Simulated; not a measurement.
Correlation energies of `CC(C)(C)C[Si](F)(F)F` by basis set

Z-matrix (Å, degrees):
```
C
C 1 1.526
H 1 1.092 2 112.0
H 1 1.094 2 111.2 3 120.6
H 1 1.093 2 110.2 3 -119.9
C 2 1.526 1 109.7 3 58.3
C 2 1.528 1 109.0 3 177.6
C 2 1.541 1 110.6 3 -64.0
H 6 1.093 2 110.2 1 61.7
H 6 1.093 2 111.2 1 -178.8
H 6 1.092 2 112.0 1 -58.2
H 7 1.093 2 110.7 1 -59.8
H 7 1.093 2 111.1 1 -179.7
H 7 1.093 2 111.1 1 60.1
Si 8 1.838 2 120.4 1 61.2
H 8 1.098 2 109.5 1 -176.3
H 8 1.098 2 109.5 1 -61.4
F 15 1.581 8 113.7 2 -60.6
F 15 1.581 8 113.7 2 61.5
F 15 1.581 8 109.4 2 -179.6
```

Charge 0, multiplicity 1. The geometry is a stationary point of PBE0-D4/def2-TZVP. It is one conformer, not always the lowest. Frozen core, restricted reference. CBS rows extrapolate triple and quadruple zeta; past MP2 they add the triple-zeta difference.

```tsv
basis	HF (Eh)	MP2 corr.	CCSD corr.	(T)	CCSD(T) total
def2-SVP	-782.73738	?	-1.44213	?	?
def2-TZVPP	-783.45691	-1.74243	?	-0.06280	?
def2-QZVPP	-783.49008	?	–	–	–
CBS(def2)	-783.49465	-1.98141	-2.03712	as TZ	-785.59457
```

Fill in the withheld values. (Estimate.)

Computed: def2-SVP MP2 corr.: -1.36905; def2-SVP (T): -0.03467; def2-SVP CCSD(T) total: -784.21418; def2-TZVPP CCSD corr.: -1.79813; def2-TZVPP CCSD(T) total: -785.31784; def2-QZVPP MP2 corr.: -1.87971.

Wall-clock times of runs on this molecule (20 atoms): PBE0-D4/def2-TZVPP single point, 2.7 s; CCSD(T)/def2-TZVPP single point, 31 s. They ran on one NVIDIA H100 GPU, with 4 threads of AMD EPYC 7R13. The hosts and some GPUs were shared, so the times are rough. The program was a development build.
